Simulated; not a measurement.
Reactions of `C[CH2][Ge][O]C`.

Calculated with an electronic-structure code (gas phase, PBE0-D4/def2-TZVP geometries, no zero-point term in ΔE). CCSD(T)/CBS adds triple-zeta CCSD(T) − MP2 to the extrapolated MP2 energy (def2 sets, frozen cores). This one scheme is used for every species, atoms too. DFT in def2-TZVPP. Open shells (•) are unrestricted, without spin–orbit coupling. Spin–orbit coupling would lower the free atoms: a little for C, O; clearly for Ge. For Ge outer-core shells are correlated without core-valence functions, so the limit isn't a true one: a few kJ/mol of doubt a bond, and 10 to 20 or more in all where bonds break to atoms. Scalar relativity is left out up to krypton. One conformer a species, not always the lowest.

| reaction | MP2/CBS(def2) (kcal/mol) | B2PLYP (kcal/mol) | ωB97X-V (kcal/mol) | HF/CBS(def2) (kcal/mol) | CCSD(T)/CBS(def2) (kcal/mol) |
| --- | --- | --- | --- | --- | --- |
| `C[CH2][Ge][O]C` + `CB([SiH3])S` → `C[O][Ge][SH]` + `CCB(C)[SiH3]` | -2.4 | -3.5 | -3.4 | -5.1 | -2.6 |
| `C[CH2][Ge][O]C` + `CC` → `C[CH2][Ge][CH2]C` + CH₃OH | 28.4 | 31.4 | 29.8 | 31.0 | 28.1 |
| `C[CH2][Ge][O]C` → 3 C• + Ge• + 8 H• + O• | 1175.4 | 1149.3 | 1162.5 | 847.2 | 1162.8 |
| `C[CH2][Ge][O]C` + H₂S → `C[O][Ge][SH]` + `CC` | -28.1 | -29.6 | -27.9 | -29.3 | -27.3 |
| `C[CH2][Ge][O]C` + H₂ → `C[CH2][GeH]` + CH₃OH | 23.0 | 20.4 | 19.8 | 12.6 | 20.4 |
| `C[CH2][Ge][O]C` + `N=C(F)[SiH3]` → `C[O][Ge][F]` + `CCC(=N)[SiH3]` | -40.1 | -38.6 | -38.3 | -39.7 | -38.5 |
| `C[CH2][Ge][O]C` + `O[Si](O)(O)O` → `CCO[Si](O)(O)O` + `C[O][GeH]` | 21.4 | 16.8 | 15.4 | 12.6 | 18.8 |
| `C[CH2][Ge][O]C` + CH₃OH → `C[O][Ge][O]C` + `CC` | -28.5 | -30.6 | -29.5 | -30.9 | -27.8 |
| `C[CH2][Ge][O]C` + NH₃ → `C[CH2][Ge][NH2]` + CH₃OH | 4.5 | 4.9 | 4.9 | 3.8 | 4.5 |
| `C[CH2][Ge][O]C` + `NCS` → `CCNCS` + `C[O][GeH]` | 13.5 | 10.8 | 9.6 | 8.2 | 12.1 |

Largest T1 diagnostic: 0.016, for `C[O][GeH]`.

Wall times of runs on species here (2 to 16 atoms): PBE0-D4/def2-TZVPP single point (21 runs), 0.05 to 20 s each on 2 to 4 threads, plus one NVIDIA H100 GPU for 3 of the runs; PBE0-D4/def2-TZVP vibrational analysis (18 runs), 0.15 s to 4.3 min each on 2 to 4 threads, plus one NVIDIA H100 GPU for 2 of the runs. They ran on various AMD EPYC, Arm Neoverse and Intel Xeon processors (where recorded). Some hosts and some GPUs were shared with other jobs. The program was a development build.
